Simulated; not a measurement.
Values are calculated unless marked as measured or tabulated.
Task: All-electron atom: the curium ion Cm2+ in [Rn] 5f8. Code: a radial shooting solver on a logarithmic mesh with Libxc functionals. Model: scalar-relativistic Kohn-Sham, AM05, spin-polarised, spherical densities, finite nucleus; open shells are filled with parallel spins first (spin-orbit coupling, left out, can overturn this in heavy ions); Fermi nuclear charge, rms radius 5.8153 fm. Some entries of the table are withheld. Estimate them.

| orbital | occ. | eigenvalue (eV) | <r> (bohr) |
|---|---|---|---|
| 1s down | 1 | -128623.4 | 0.01281 |
| 1s up | 1 | -128623.4 | 0.01281 |
| 2s up | 1 | -24463.29 | 0.05374 |
| 2s down | 1 | -24463.26 | 0.05374 |
| 2p up | 3 | -20028.77 | 0.05066 |
| 2p down | 3 | -20028.73 | 0.05066 |
| 3s up | 1 | -6270.431 | 0.1388 |
| 3s down | 1 | -6269.774 | 0.1388 |
| 3p up | 3 | -5051.502 | 0.1439 |
| 3p down | 3 | -5050.816 | 0.1439 |
| 3d up | 5 | -4058.516 | 0.1312 |
| 3d down | 5 | -4057.964 | 0.1312 |
| 4s up | 1 | -1645.428 | 0.2991 |
| 4s down | 1 | -1644.955 | 0.2991 |
| 4p up | 3 | -1247.691 | 0.3240 |
| 4p down | 3 | -1247.259 | 0.3239 |
| 4d up | 5 | -870.3561 | 0.3353 |
| 4d down | 5 | -869.8786 | 0.3352 |
| 4f up | 7 | -478.9873 | 0.3276 |
| 4f down | 7 | -478.3024 | 0.3275 |
| 5s up | 1 | -382.6720 | 0.6139 |
| 5s down | 1 | -380.5436 | 0.6127 |
| 5p up | 3 | -256.9821 | 0.6936 |
| 5p down | 3 | -254.2900 | 0.6919 |
| 5d up | 5 | -131.0923 | 0.8077 |
| 5d down | 5 | -127.8753 | 0.8055 |
| 6s up | 1 | -67.6930 | 1.352 |
| 6s down | 1 | -64.5262 | 1.365 |
| 6p up | 3 | -38.1241 | 1.687 |
| 6p down | 3 | -35.7876 | 1.718 |
| 5f up | 7 | -18.0667 | 1.253 |
| 7s up | 0 | -14.9539 | 3.352 |
| 5f down | 1 | -14.8995 | 1.303 |
| 7s down | 0 | -14.3905 | 3.438 |
| 6d up | 0 | (1) | 2.655 |
| 6d down | 0 | (2) | 2.785 |

Result: 
(1) 6d up eigenvalue (eV): -13.4485
(2) 6d down eigenvalue (eV): -12.4534

Time and hardware: the run behind this took 0.2 s of wall time on one thread (processor not recorded).
